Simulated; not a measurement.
```yaml
crystal:
  periodic: [false, false, false]
  atoms:
    - {symbol: C, position_ang: [-1.654053, -2.815038, 1.798646]}
    - {symbol: C, position_ang: [-0.742438, -2.568481, 2.680978]}
    - {symbol: C, position_ang: [0.297919, -1.891237, 3.118695]}
    - {symbol: C, position_ang: [1.275767, -1.071088, 3.266832]}
    - {symbol: C, position_ang: [2.123699, -0.094000, 3.013460]}
    - {symbol: C, position_ang: [2.670547, 0.873059, 2.365833]}
    - {symbol: C, position_ang: [3.017185, 1.801877, 1.502071]}
    - {symbol: C, position_ang: [2.833667, 2.414028, 0.375331]}
    - {symbol: C, position_ang: [2.480981, 2.890692, -0.787501]}
    - {symbol: C, position_ang: [1.654007, 2.815379, -1.798496]}
    - {symbol: C, position_ang: [0.742421, 2.568468, -2.680705]}
    - {symbol: C, position_ang: [-0.297781, 1.891133, -3.118665]}
    - {symbol: C, position_ang: [-1.275689, 1.070989, -3.266366]}
    - {symbol: C, position_ang: [-2.123849, 0.094049, -3.013309]}
    - {symbol: C, position_ang: [-2.670782, -0.873120, -2.365865]}
    - {symbol: C, position_ang: [-3.017828, -1.802024, -1.502366]}
    - {symbol: C, position_ang: [-2.833668, -2.413964, -0.375517]}
    - {symbol: C, position_ang: [-2.480105, -2.890740, 0.786954]}
basis:
  gaussian: {orbitals: def2-TZVP, initial_orbitals: start.molden}
total_charge: -1
magnetization: {spin_polarized: true, initial_magnetization: 1}
hamiltonian: {xc: pbe0, dispersion: d4}
scf: {omitted_lower_state_checks: [starts]}
output: {orbitals: {seedname: orbitals}}
```

The file start.molden holds the orbitals of an earlier run on this structure, at another level or in another basis.

```sh
$ dft run in.yaml --threads 4 --pin off --events-out ev --progress --plain --max-ram 6963MiB
```

(1) Does this run fit into the memory that it is given?

Answers

(1) No. It has 558 basis functions, and the program plans for 9 GiB where 7 GiB are given.

Run time: a run of the PBE0-D4/def2-TZVP single point behind this (18 atoms in its input) lasted 11 s of wall time on 4 threads of Arm Neoverse V2. The host was shared with other jobs. The program was a development build.
